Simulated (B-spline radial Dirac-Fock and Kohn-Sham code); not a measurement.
## Ionisation of each subshell: Hs³⁰⁺

System: the Hs³⁰⁺ ion in the configuration [Xe] 4f14 5d10 (predicted ground configuration); nuclear rms radius 5.9666 fm (A = 269).

Input file task.json (cfg lists n, l and occupation; rrms is the nuclear radius in fm):

```json
{"items": [{
  "Z": 108,
  "q": 30,
  "cfg": [[1, 0, 2], [2, 0, 2], [2, 1, 6], [3, 0, 2], [3, 1, 6], [3, 2, 10], [4, 0, 2], [4, 1, 6], [4, 2, 10], [4, 3, 14], [5, 0, 2], [5, 1, 6], [5, 2, 10]],
  "A": 269,
  "rrms": 5.9666,
  "do": ["binding"]
}]}
```

Command: `python xray_run.py task.json out`

Model: relaxed Dirac-Fock hole states (ΔSCF) with Breit and QED corrections and a finite nucleus. Program: a B-spline atomic structure program. No correlation. Energies are counted from the vacuum level.

All terms are in eV, carry their sign (relaxation lowers the binding energy) and add up to the binding energy; ⟨r⟩ is the mean radius of the orbital in the initial state.

| subshell | −ε (Koopmans) | relaxation | Breit | self-energy | vacuum polarisation | binding energy | ⟨r⟩ (bohr) |
| --- | --- | --- | --- | --- | --- | --- | --- |
| K (1s) | 175336.0 | -109.45 | -858.00 | -684.18 | 223.43 | 173907.9 | 0.011 |
| L1 (2s) | 35904.8 | -59.05 | -117.72 | -126.99 | 41.47 | 35642.5 | 0.043 |
| L2 (2p1/2) | 34862.0 | -66.61 | -196.03 | -24.22 | 8.99 | 34584.2 | 0.034 |
| L3 (2p3/2) | 26024.8 | -55.89 | -88.46 | -11.54 | -1.09 | 25867.8 | 0.047 |
| M1 (3s) | 10247.0 | -28.82 | -25.36 | -29.58 | 9.99 | 10173.2 | 0.114 |
| M2 (3p1/2) | 9759.0 | -30.94 | -42.01 | -6.47 | 2.42 | 9682.0 | 0.106 |
| M3 (3p3/2) | 7622.1 | -25.42 | -17.93 | -3.36 | -0.35 | 7575.0 | 0.128 |
| M4 (3d3/2) | 6876.4 | -29.65 | -17.27 | 1.52 | -0.39 | 6830.6 | 0.110 |
| M5 (3d5/2) | 6497.0 | -28.00 | -11.62 | 0.64 | -0.36 | 6457.7 | 0.116 |
| N1 (4s) | 3509.9 | -9.64 | -6.76 | -8.42 | 2.87 | 3487.9 | 0.244 |
| N2 (4p1/2) | 3276.3 | -10.03 | -11.14 | -1.71 | 0.69 | 3254.1 | 0.240 |
| N3 (4p3/2) | 2664.8 | -7.58 | -4.19 | -0.87 | -0.12 | 2652.1 | 0.280 |
| N4 (4d3/2) | 2303.0 | -8.17 | -3.65 | 0.47 | -0.13 | 2291.5 | 0.271 |
| N5 (4d5/2) | 2199.4 | -7.53 | -2.17 | 0.24 | -0.12 | 2189.8 | 0.282 |
| N6 (4f5/2) | 1724.6 | -8.89 | -0.88 | 0.48 | -0.10 | 1715.2 | 0.262 |
| N7 (4f7/2) | 1694.7 | -8.54 | -0.20 | 0.37 | -0.09 | 1686.3 | 0.267 |
| O1 (5s) | 1472.3 | -1.77 | -2.08 | -2.57 | 0.88 | 1466.8 | 0.477 |
| O2 (5p1/2) | 1365.5 | -1.76 | -3.28 | -0.49 | 0.21 | 1360.2 | 0.484 |
| O3 (5p3/2) | 1180.5 | -1.22 | -1.19 | -0.25 | -0.04 | 1177.8 | 0.549 |
| O4 (5d3/2) | 1014.9 | -1.18 | -0.94 | 0.15 | -0.04 | 1012.9 | 0.569 |
| O5 (5d5/2) | 985.1 | -1.03 | -0.54 | 0.08 | -0.04 | 983.6 | 0.588 |

For the deepest level, K (1s), the Breit terms make up -0.493 % of the binding energy, QED -0.265 % and orbital relaxation -0.063 %.

Going to the tabulated ground configuration of the next ion removes an electron from O5 (5d5/2), computed at 983.6 eV. NIST lists 984 ± 4 eV as the ionisation energy of this species (theoretical), +0.41 eV from the computed value, within the stated uncertainty.
